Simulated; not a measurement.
Ideal-gas functions of CH₆SiTe, SMILES `C[SiH2][TeH]` at 600 K and 1 bar, from a frequency run at PBE0-D4/def2-TZVP.

Molar mass 173.74 g/mol, point group C1 (symmetry number 1), electronic degeneracy 1, moments of inertia 35.958, 287.197, 309.795 u Å². Harmonic wavenumbers (cm⁻¹, unscaled): 127, 157, 168, 328, 413, 526, 663, 687, 736, 878, 888, 934, 1274, 1443, 1448, 2149, 2217, 2226, 3050, 3135, 3149.

Use S(trans) = R[1.5 ln M + 2.5 ln T − 1.1517]; rotational temperatures θ = 24.2544 K / I; S(rot) = R[ln(√π/σ · √(T³/θAθBθC)) + 1.5]; for each mode x = 1.438777 ν̃/T, S = R[x/(eˣ − 1) − ln(1 − e⁻ˣ)] and H = RT x/(eˣ − 1); 1 cm⁻¹ = 0.0119627 kJ/mol; R = 8.31446 J/(mol·K).

By hand: the entropy, in J/(mol·K).

Translation 187.7. Rotation: θ = 0.6745, 0.0845, 0.0783 K, giving 119.5. Vibration, mode by mode: 18.23, 16.49, 15.93, 10.52, 8.73, 6.91, 5.28, 5.04, 4.59, 3.51, 3.44, 3.16, 1.66, 1.20, 1.19, 0.30, 0.26, 0.25, 0.05, 0.04, 0.04, in all 106.8. Electronic 0.0. Sum 414.0 J/(mol·K).

By hand: H − E and G − E in kJ/mol, counted from the electronic energy.

Zero-point energy ½ × 26596 × 0.0119627 = 159.1; thermal vibration 33.5; translation, rotation and pV give 4 RT = 20.0. H − E = 212.6 kJ/mol, and G − E = 212.6 − 600 × 414.0/1000 = -35.8 kJ/mol.

Vibration gives 26 % of the entropy, 18.2 J/(mol·K) of it from the mode under 150 cm⁻¹: soft modes count most, and the harmonic formula is weakest for them. The sum counts one conformer and one mirror image; others add a mixing term.

Wall times of runs on this molecule (9 atoms): PBE0-D4/def2-TZVP relaxation, 22 s; PBE0-D4/def2-TZVP vibrational analysis, 2.1 min. They ran on 2 threads (processor not recorded). The program was a development build.
